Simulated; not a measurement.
Reactions of GeH6Si, SMILES `[SiH3][GeH3]`.

Gas-phase electronic energies from the program, PBE0-D4/def2-TZVP geometries. CCSD(T)/CBS adds triple-zeta CCSD(T) − MP2 to the extrapolated MP2 energy (def2 sets, frozen cores). This one scheme is used for every species. No spin–orbit coupling; open shells (•) take unrestricted orbitals. For Ge outer-core shells are correlated without core-valence functions, which leaves a few kJ/mol of doubt a bond. Scalar relativity is left out up to krypton. One conformer a species, not always the lowest.

Order these by ΔE at CCSD(T)/CBS, lowest first. (Estimate.)
A. `[SiH3][GeH3]` + `CCCl` → `ClC[SiH2][GeH3]` + CH₄
B. `[SiH3][GeH3]` + `N[SiH](Cl)BO` → `N[SiH](Cl)[GeH3]` + `OB[SiH3]`
C. `[SiH3][GeH3]` + `O=[C]1[CH2][Al]1[OH]` → `[OH][GeH2][SiH3]` + `O=[C]1[CH2][AlH]1`
D. `[SiH3][GeH3]` + `BC[SiH2]S` → `BC[SiH2]S[SiH3]` + GeH₄
E. `[SiH3][GeH3]` + `F[C](F)F`• → `[SiH2][GeH3]`• + `FC(F)F`

E (-19.7 kcal/mol), D (-10.9 kcal/mol), A (-7.2 kcal/mol), B (+1.5 kcal/mol), C (+30.8 kcal/mol).

Largest T1 diagnostic: 0.021, for `O=[C]1[CH2][AlH]1`.

Wall times of runs on species here (4 to 14 atoms): PBE0-D4/def2-TZVP relaxation (16 runs), 0.85 s to 1.8 min each; PBE0-D4/def2-TZVP vibrational analysis (12 runs), 1.7 s to 3.4 min each. They ran on 2 to 4 threads of various AMD EPYC and Arm Neoverse processors (where recorded). Some hosts were shared with other jobs. The program was a development build.
